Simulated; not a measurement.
Harmonic frequencies (cm⁻¹) at PBE0-D4/def2-TZVP from the program: 93, 128, 145, 145, 149, 160, 160, 241, 242, 272, 272, 302, 493, 542, 542, 678, 678, 703, 1179, 1427, 1427, 3020, 3104, 3104, 4022, 4022, 4025.

Each molecule was computed in one conformer, which needn't be the lowest.

(1) Which molecule is it?
A. `C[O][Hf]([F])([F])[O]C`
B. `[SeH][Hf]([SeH])([SeH])[SeH]`
C. `[CH3][Hf]([OH])([OH])[OH]`
D. `[OH][Hf]([OH])([SH])[SH]`

Answers

(1) C.

Wall times of runs on species here: PBE0-D4/def2-TZVP vibrational analysis (4 runs), 88 s to 4.3 min each. They ran on 2 to 4 threads of various AMD EPYC, Arm Neoverse and Intel Xeon processors, plus one NVIDIA H100 GPU for 2 of the runs. Shared hosts and GPUs; development build.
